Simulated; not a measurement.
**Molecular dynamics of C₂H₉BS**

Input file:

```yaml
crystal:
  periodic: [false, false, false]
  atoms:
    - { symbol: B, position_ang: [0.059666, -0.019753, -0.24362] }
    - { symbol: S, position_ang: [1.866285, 0.822497, 0.450121] }
    - { symbol: C, position_ang: [-1.177204, 0.788506, 0.335342] }
    - { symbol: C, position_ang: [0.22954, -1.589487, -0.068825] }
    - { symbol: H, position_ang: [1.131338, 0.664493, -0.937182] }
    - { symbol: H, position_ang: [0.222192, 0.281384, -1.499852] }
    - { symbol: H, position_ang: [1.420818, 2.09234, 0.570746] }
    - { symbol: H, position_ang: [-1.148242, 1.868929, 0.12308] }
    - { symbol: H, position_ang: [-2.114222, 0.399149, -0.097871] }
    - { symbol: H, position_ang: [-1.247832, 0.661488, 1.428149] }
    - { symbol: H, position_ang: [0.189761, -1.8659, 0.997434] }
    - { symbol: H, position_ang: [-0.599602, -2.112222, -0.574189] }
    - { symbol: H, position_ang: [1.167501, -1.991425, -0.483135] }
basis:
  gaussian: { orbitals: def2-SVP }
hamiltonian:
  xc: pbe0
  dispersion: d4
md:
  timestep: 0.5
  n_steps: 200
  ensemble: nve
  temperature: 100.0
  initial_velocities: maxwell_boltzmann
  seed: 2606
```

Command:

```bash
$ dft run input.yaml --threads 2 --pin off --max-ram 3072MiB --backend cpu --events-out ev --progress --plain --runs-dir out
```

It starts at the highest image of a converged band, a first-order saddle point between two minima.

Output, in part (step lines, the closing report, with atoms numbered from 0):

```
md step     0: t =     0.00 fs  T =   100.0 K  F+E_penalty+E_count = -13719.25760861 eV  E_kin = 0.142186 eV  conserved = -13719.11542262 eV  (26 SCF iters)
md step     1: t =     0.50 fs  T =    98.1 K  F+E_penalty+E_count = -13719.25490765 eV  E_kin = 0.139524 eV  conserved = -13719.11538355 eV  (29 SCF iters)
md step     2: t =     1.00 fs  T =    92.8 K  F+E_penalty+E_count = -13719.24725273 eV  E_kin = 0.131966 eV  conserved = -13719.11528632 eV  (24 SCF iters)
md step     3: t =     1.50 fs  T =    85.1 K  F+E_penalty+E_count = -13719.23615511 eV  E_kin = 0.120998 eV  conserved = -13719.11515747 eV  (24 SCF iters)
md step     4: t =     2.00 fs  T =    76.4 K  F+E_penalty+E_count = -13719.22362520 eV  E_kin = 0.108595 eV  conserved = -13719.11503068 eV  (23 SCF iters)
md step     5: t =     2.50 fs  T =    68.0 K  F+E_penalty+E_count = -13719.21164162 eV  E_kin = 0.096704 eV  conserved = -13719.11493757 eV  (23 SCF iters)
md step     6: t =     3.00 fs  T =    61.0 K  F+E_penalty+E_count = -13719.20165498 eV  E_kin = 0.086756 eV  conserved = -13719.11489904 eV  (23 SCF iters)
md step     7: t =     3.50 fs  T =    55.8 K  F+E_penalty+E_count = -13719.19426397 eV  E_kin = 0.079345 eV  conserved = -13719.11491891 eV  (23 SCF iters)
[... lines left out ...]
Total energy: -13719.35496510 eV, -504.1769956546 hartree
Atom 0 at    -0.569920    -0.339188    -0.614156 Å, force     0.709479     0.104882     0.574555 eV/Å
Atom 1 at     2.160614     1.032836     0.500605 Å, force     0.580572    -0.588192     0.142037 eV/Å
Atom 2 at    -1.305878     0.684178     0.378093 Å, force     0.225950    -0.193412    -0.176443 eV/Å
Atom 3 at     0.000169    -1.745624    -0.095774 Å, force    -0.468190     0.459871    -0.493171 eV/Å
Atom 4 at     3.455592     1.124998     0.945045 Å, force    -0.560194     0.056013    -0.207543 eV/Å
Atom 5 at    -0.348512    -0.014101    -1.784940 Å, force    -0.357884    -0.176743     0.341344 eV/Å
Atom 6 at     1.932499     2.338806     0.592749 Å, force    -0.001133     0.561403     0.072653 eV/Å
Atom 7 at    -1.234377     1.753637     0.093199 Å, force     0.030443    -0.295416    -0.083657 eV/Å
Atom 8 at    -2.389524     0.460756     0.400968 Å, force    -0.034147    -0.079341    -0.109998 eV/Å
Atom 9 at    -0.968683     0.586388     1.428925 Å, force     0.000199    -0.068044    -0.219173 eV/Å
Atom 10 at     0.216993    -1.762458     0.985598 Å, force     0.214461     0.018413    -0.170656 eV/Å
Atom 11 at    -0.800870    -2.488248    -0.234633 Å, force    -0.376559    -0.105175    -0.019706 eV/Å
Atom 12 at     0.815470    -2.162197    -0.719970 Å, force     0.037004     0.305741     0.349758 eV/Å
Dipole moment:     0.140981     0.170140     0.193502 e Å
```

The steps, from the saved trajectory:

| time (fs) | T (K) | potential energy less start (eV) | conserved less start (meV/atom) |
| --- | --- | --- | --- |
| 0 | 100 | 0.000 | 0.00 |
| 3 | 61 | 0.056 | 0.04 |
| 6 | 39 | 0.087 | 0.02 |
| 9 | 33 | 0.096 | 0.04 |
| 12 | 66 | 0.049 | 0.02 |
| 15 | 81 | 0.027 | 0.03 |
| 18 | 97 | 0.005 | 0.03 |
| 21 | 119 | -0.026 | 0.02 |
| 24 | 133 | -0.046 | 0.03 |
| 27 | 151 | -0.072 | 0.02 |
| 30 | 174 | -0.105 | 0.03 |
| 33 | 224 | -0.176 | 0.02 |
| 36 | 274 | -0.248 | 0.02 |
| 39 | 317 | -0.308 | 0.03 |
| 42 | 358 | -0.367 | 0.01 |
| 45 | 345 | -0.349 | 0.03 |
| 48 | 305 | -0.292 | 0.01 |
| 51 | 251 | -0.215 | 0.04 |
| 54 | 249 | -0.212 | 0.02 |
| 57 | 244 | -0.204 | 0.03 |
| 60 | 245 | -0.205 | 0.02 |
| 63 | 224 | -0.176 | 0.03 |
| 66 | 213 | -0.160 | 0.02 |
| 69 | 200 | -0.142 | 0.03 |
| 72 | 192 | -0.130 | 0.02 |
| 75 | 175 | -0.106 | 0.03 |
| 78 | 173 | -0.103 | 0.02 |
| 81 | 161 | -0.086 | 0.03 |
| 84 | 172 | -0.102 | 0.02 |
| 87 | 176 | -0.108 | 0.04 |
| 90 | 218 | -0.168 | 0.01 |
| 93 | 221 | -0.171 | 0.03 |
| 96 | 214 | -0.162 | 0.01 |
| 99 | 173 | -0.104 | 0.04 |

The run went to its last step. The conserved energy stayed within 0.047 meV per atom of its start (net change 0.034 meV per atom), so the integration is sound. The kinetic energy rose, since the run started high on the potential surface and went downhill. It ends in pieces (C2H7B + H2S), so much of that is their flight and rotation, not heat. A run of 0.1 ps of so small a system gives no equilibrium averages. The orbitals stay closed-shell, which can raise the energy where a bond breaks towards radicals; this wasn't checked here.

Between its relaxed ends the band would form B1–H6, S2–H5 and break H5–H6. These pairs go: B1–H6 1.30 → 1.24 Å, S2–H5 1.58 → 1.37 Å, H5–H6 1.14 → 4.82 Å. In the last frame they stand as after the step (other bonds may differ from the relaxed reactants and products). Also parted: B1–S2 2.11 → 3.25 Å. It ends as C2H7B + H2S. Pairs count as bonded within 1.25 times the sum of covalent radii (0.12 Å more for H–H).

Last frame:

```xyz
13
Properties=species:S:1:pos:R:3
B -0.570 -0.339 -0.614
S 2.161 1.033 0.501
C -1.306 0.684 0.378
C 0.000 -1.746 -0.096
H 3.456 1.125 0.945
H -0.348 -0.014 -1.785
H 1.933 2.339 0.593
H -1.234 1.754 0.093
H -2.389 0.461 0.401
H -0.969 0.586 1.429
H 0.217 -1.762 0.986
H -0.801 -2.488 -0.235
H 0.816 -2.162 -0.720
```

Run time: 5.1 min on 2 threads of Intel(R) Xeon(R) 6975P-C (Granite Rapids), with other jobs on the host, peak memory 0.24 GiB.
